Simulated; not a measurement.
Reactions of `[F][Zr]([F])([Cl])[Cl]`.

Calculated with an electronic-structure code (gas phase, PBE0-D4/def2-TZVP geometries, no zero-point term in ΔE). CBS: MP2 limit from def2 TZ/QZ plus the TZ coupled-cluster correction, frozen cores. This one scheme is used for every species. Functionals use def2-TZVPP. def2 core potentials past Kr. For Br, Cd, Ga, Sn, Ta, Zr outer-core shells are correlated without core-valence functions, which leaves a few kJ/mol of doubt a bond. Scalar relativity is left out up to krypton. One conformer a species, not always the lowest.

```
                                                                                                         reaction  LDA (SPW92) (kJ/mol)  CCSD/CBS(def2) (kJ/mol)  B97M-V (kJ/mol)
                          `[F][Zr]([F])([Cl])[Cl]` + `BrC1=C[SiH2]1` → `[F][Zr]([Cl])([Cl])[Br]` + `FC1=C[SiH2]1`                    45                       54               52
                          `[F][Zr]([F])([Cl])[Cl]` + `[OH][GaH][Br]` → `[F][Zr]([Cl])([Cl])[Br]` + `[OH][GaH][F]`                    69                       63               66
                          `[F][Zr]([F])([Cl])[Cl]` + `[NH2][Cd][SH]` → `[F][Zr]([SH])([Cl])[Cl]` + `[NH2][Cd][F]`                   139                      137              132
                                                 `[F][Zr]([F])([Cl])[Cl]` + HBr → `[F][Zr]([Cl])([Cl])[Br]` + H–F                    22                       12               27
                                                `[F][Zr]([F])([Cl])[Cl]` + NH₃ → `[NH2][Zr]([F])([Cl])[Cl]` + H–F                   103                      100              118
                                                   `[F][Zr]([F])([Cl])[Cl]` + H–F → `[F][Zr]([F])([F])[Cl]` + HCl                   -21                      -15              -22
                                                 `[F][Zr]([F])([Cl])[Cl]` + H₂S → `[F][Zr]([SH])([Cl])[Cl]` + H–F                    82                       83               93
                                              `[F][Zr]([F])([Cl])[Cl]` + `C#C` → `C#[C][Zr]([F])([Cl])[Cl]` + H–F                   154                      147              154
            `[F][Zr]([F])([Cl])[Cl]` + `C#[C][SnH]([Cl])[Cl]` → `C#[C][Zr]([F])([Cl])[Cl]` + `[F][SnH]([Cl])[Cl]`                   113                      112              100
`[F][Zr]([F])([Cl])[Cl]` + `[CH3][Ta]([NH2])(=[S])[Cl]` → `[NH2][Zr]([F])([Cl])[Cl]` + `[CH3][Ta]([F])(=[S])[Cl]`                    35                       36               33
```

(1) Give the CCSD(T)/CBS values in the same order. (An estimate is asked.)

Largest T1 diagnostic: 0.020, for `[CH3][Ta]([NH2])(=[S])[Cl]`.

Answers

(1) Computed: 54, 61, 134, 9, 99, -13, 78, 144, 110, 37 kJ/mol.

Wall-clock times of runs on species here (2 to 10 atoms): PBE0-D4/def2-TZVPP single point (22 runs), 0.15 to 22 s each on 2 to 4 threads, plus one NVIDIA H100 GPU for one of the runs; B97M-V/def2-TZVPP single point (22 runs), 0.45 to 24 s each on 2 to 4 threads, plus one NVIDIA H100 GPU for one of the runs; PBE0-D4/def2-TZVP relaxation (22 runs), 0.6 s to 2.2 min each on 2 to 4 threads, plus one NVIDIA H100 GPU for one of the runs; CCSD(T)/def2-TZVPP single point (22 runs), 0.25 s to 4.9 min each on 2 to 4 threads, plus one NVIDIA H100 GPU for one of the runs; PBE0-D4/def2-TZVP vibrational analysis (22 runs), 1.2 s to 3.3 min each on 2 to 4 threads, plus one NVIDIA H100 GPU for one of the runs. They ran on various AMD EPYC, Arm Neoverse and Intel Xeon processors (where recorded). Some hosts and some GPUs were shared with other jobs. The program was a development build.
